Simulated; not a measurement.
Cost and result up the ladder for (MeMg-mu-OH)2 (C2H8Mg2O2) (14 atoms). The state is a singlet with charge 0. Geometry: r2SCAN-D4/def2-SVP.

| atom | x (Å) | y (Å) | z (Å) |
| --- | --- | --- | --- |
| C1 | -2.533 | 1.351 | 2.126 |
| C2 | 2.530 | -1.346 | -2.133 |
| Mg3 | -1.039 | 0.548 | 0.887 |
| Mg4 | 1.045 | -0.564 | -0.870 |
| O5 | -0.801 | -0.946 | -0.351 |
| O6 | 0.808 | 0.929 | 0.370 |
| H7 | -3.158 | 0.574 | 2.603 |
| H8 | -3.232 | 2.007 | 1.573 |
| H9 | -2.124 | 1.966 | 2.949 |
| H10 | -1.401 | -1.646 | -0.620 |
| H11 | 3.497 | -1.491 | -1.616 |
| H12 | 2.259 | -2.328 | -2.561 |
| H13 | 2.743 | -0.685 | -2.994 |
| H14 | 1.408 | 1.629 | 0.639 |

The program on 4 threads of Intel Xeon 6975P-C on a shared host. Times are rough, and most runs start from the orbitals of an earlier one. ωB97M-V/def2-TZVP serves as the yardstick here, not as an exact answer. Differences are given only for rows in sets of like size (and for xTB, whose basis is part of the method), since another set adds its own error. Binding counts from free atoms at the same level (C triplet, Mg singlet, O triplet, H doublet; other spins of the atoms weren't run), without zero-point energy or a counterpoise term.

Correlated methods freeze 6 core orbitals; core or outer-core shells of Mg are correlated, in sets that lack core-valence functions. The rows differ in basis, and correlated rows in double-zeta sets carry the largest basis error.

Correlated methods converge slowly with the basis, most of all in double-zeta sets.

```json
{"level": "HF/STO-3G", "functions": "46", "wall time": "0.15 s"}
{"level": "PBE-D4/def2-SVP", "functions": "132", "wall time": "0.85 s"}
{"level": "PBE0-D4/def2-SVP", "functions": "132", "wall time": "1.2 s"}
{"level": "PBE-D4/def2-TZVP (with forces)", "functions": "236", "wall time": "1.6 s"}
{"level": "r2SCAN-D4/def2-TZVP", "functions": "236", "wall time": "2.1 s"}
{"level": "MP2/def2-TZVP", "functions": "236", "wall time": "2.5 s"}
{"level": "CAM-B3LYP-D4/def2-TZVP", "functions": "236", "wall time": "2.7 s"}
{"level": "PBE0-D4/def2-TZVP", "functions": "236", "wall time": "2.9 s"}
{"level": "ωB97X-V/def2-TZVP", "functions": "236", "wall time": "5.5 s"}
{"level": "ωB97M-V/def2-TZVP", "functions": "236", "wall time": "6 s"}
{"level": "CCSD(T)/def2-SVP", "functions": "132", "wall time": "9.5 s"}
```

Q: Estimate what each level gives for the binding energy per atom (eV).

A: 
```csv
level,binding energy per atom (eV),difference from ωB97M-V/def2-TZVP (eV)
HF/STO-3G,3.56,–
PBE-D4/def2-SVP,3.69,–
PBE0-D4/def2-SVP,3.63,–
PBE-D4/def2-TZVP (with forces),3.66,0.04
r2SCAN-D4/def2-TZVP,3.65,0.04
MP2/def2-TZVP,3.56,-0.05
CAM-B3LYP-D4/def2-TZVP,3.64,0.02
PBE0-D4/def2-TZVP,3.59,-0.02
ωB97X-V/def2-TZVP,3.63,0.01
ωB97M-V/def2-TZVP,3.61,0.00
CCSD(T)/def2-SVP,3.47,–
```
